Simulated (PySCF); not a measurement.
**Ionisation energy of Rn²⁺ by level of theory**

Rn²⁺ [Xe] 4f14 5d10 6s2 6p4 (3P) → Rn³⁺ [Xe] 4f14 5d10 6s2 6p3 (4S), as a difference of total energies. Computed with PySCF 2.14 in ANO-RCC-VTZP, with the spin-free X2C one-electron Hamiltonian (Gaussian nucleus). Correlated levels: valence: [Xe] 4f14 5d10 frozen. The calculations carry no spin-orbit coupling.

```csv
method,ionisation energy (eV)
UHF,27.530
MP2 (valence),28.226
SCS-MP2 (valence),28.302
CCSD (valence),28.370
CCSD(T) (valence),28.395
```

Problem. How much does correlation contribute at CCSD(T) (valence)?

Solution. 28.395 − (27.530) = 0.865 eV, measured against UHF.

Spin-orbit coupling is strong in these open shells (close to jj coupling). The scalar numbers leave it out and a first-order estimate fails, so it can dominate the gap to the real levels.

Errors of the correlated levels include the incompleteness of this basis and the frozen core.

For comparison: 29.4 ± 1 eV (semi-empirical (NIST evaluation); NIST Atomic Spectra Database, ionization energies).
